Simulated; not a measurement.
Reactions of C$_{2}$H$_{10}$Si$_{3}$, SMILES `[SiH3]C=C([SiH3])[SiH3]`.

Calculated with an electronic-structure code (gas phase, PBE0-D4/def2-TZVP geometries, no zero-point term in ΔE). CCSD(T)/CBS is the MP2 limit (def2-TZVPP, def2-QZVPP) plus CCSD(T) − MP2 in def2-TZVPP, frozen cores. This one scheme is used for every species. Double bonds are as drawn, so ΔE can hold a change between cis and trans. DFT in def2-TZVPP. B3LYP here is the variant with VWN-RPA as its local correlation; programs differ in this. def2 core potentials past Kr. For Br, In, Te outer-core shells are correlated without core-valence functions, which leaves a few kJ/mol of doubt a bond. Scalar relativity is left out up to krypton. One conformer a species, not always the lowest.

| reaction | ωB97M-V (kJ/mol) | B3LYP-D4 (kJ/mol) | MP2/CBS(def2) (kJ/mol) | PBE0-D4 (kJ/mol) | CCSD(T)/CBS(def2) (kJ/mol) |
| --- | --- | --- | --- | --- | --- |
| `[SiH3]C=C([SiH3])[SiH3]` + `[OH][AlH2]` → `[AlH2][O][SiH3]` + `[SiH3]/C=C/[SiH3]` | -114 | -115 | -113 | -104 | -114 |
| `[SiH3]C=C([SiH3])[SiH3]` + `C[O][Al]([OH])[F]` → `C[O][Al]([F])[O][SiH3]` + `C=C([SiH3])[SiH3]` | -119 | -119 | -120 | -109 | -119 |
| `[SiH3]C=C([SiH3])[SiH3]` + `B[SiH](O)[SiH3]` → `B[SiH]([SiH3])O[SiH3]` + `C=C([SiH3])[SiH3]` | -116 | -118 | -118 | -106 | -117 |
| `[SiH3]C=C([SiH3])[SiH3]` + `[CH3][In]([OH])[F]` → `[CH3][In]([F])[O][SiH3]` + `[SiH3]/C=C/[SiH3]` | -112 | -111 | -114 | -102 | -114 |
| `[SiH3]C=C([SiH3])[SiH3]` + `NC(N)O` → `NC(N)(O)[SiH3]` + `[SiH3]/C=C/[SiH3]` | 22 | 24 | 27 | 25 | 25 |
| `[SiH3]C=C([SiH3])[SiH3]` + `CBF` → `FBC[SiH3]` + `C=C([SiH3])[SiH3]` | -21 | -16 | -20 | -18 | -20 |
| `[SiH3]C=C([SiH3])[SiH3]` + `CC(C)=N` → `CC(=N)C[SiH3]` + `[SiH3]/C=C/[SiH3]` | -5 | -2 | -3 | -2 | -3 |
| `[SiH3]C=C([SiH3])[SiH3]` + `OB(O)[TeH]` → `OB(O)[Te][SiH3]` + `C=C([SiH3])[SiH3]` | -77 | -76 | -87 | -81 | -80 |
| `[SiH3]C=C([SiH3])[SiH3]` + `C=C=C(N)F` → `C=C=C(F)N[SiH3]` + `C=C([SiH3])[SiH3]` | -62 | -61 | -66 | -55 | -63 |
| `[SiH3]C=C([SiH3])[SiH3]` + `[OH][InH][Br]` → `[SiH3][O][InH][Br]` + `C=C([SiH3])[SiH3]` | -119 | -118 | -122 | -109 | -121 |

Largest T1 diagnostic: 0.016, for `[CH3][In]([OH])[F]`.

Wall times of runs on species here (5 to 15 atoms): PBE0-D4/def2-TZVPP single point (23 runs), 0.7 to 9.5 s each on 2 to 4 threads, plus one NVIDIA H100 GPU for 2 of the runs; PBE0-D4/def2-TZVP vibrational analysis (16 runs), 22 s to 4.8 min each on 2 to 4 threads, plus one NVIDIA H100 GPU for 2 of the runs. They ran on various AMD EPYC, Arm Neoverse and Intel Xeon processors (where recorded). Some hosts and some GPUs were shared, so the times are rough. The program was a development build.
